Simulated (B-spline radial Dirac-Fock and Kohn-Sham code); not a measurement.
Z = 114 (flerovium), transition energy 1000 keV. The computed values come from an atomic code on a B-spline grid: a Dirac-Hartree-Slater potential of the neutral atom with a Latter tail (no hole, which puts coefficients of high multipoles low close above an edge), finite nucleus with surface currents. Subshells that would emit electrons below 1 keV are left out.

Q: A pure transition shows α(K) = 0.476, L1/L2 = 3.04 and L1/L3 = 18.0. What is its multipolarity?
A. E2
B. E4
C. E3
D. M1
E. M4
F. M2
G. M3
H. E1

A: G. For comparison, α(K), L1/L2, L1/L3 are E1 0.00678, 3.60, 19.4; E2 0.0262, 1.07, 16.7; E3 0.0561, 0.706, 17.2; E4 0.0976, 0.558, 14.2; M1 0.201, 4.05, 675; M2 0.353, 3.80, 86.9; M4 0.644, 2.51, 7.29.
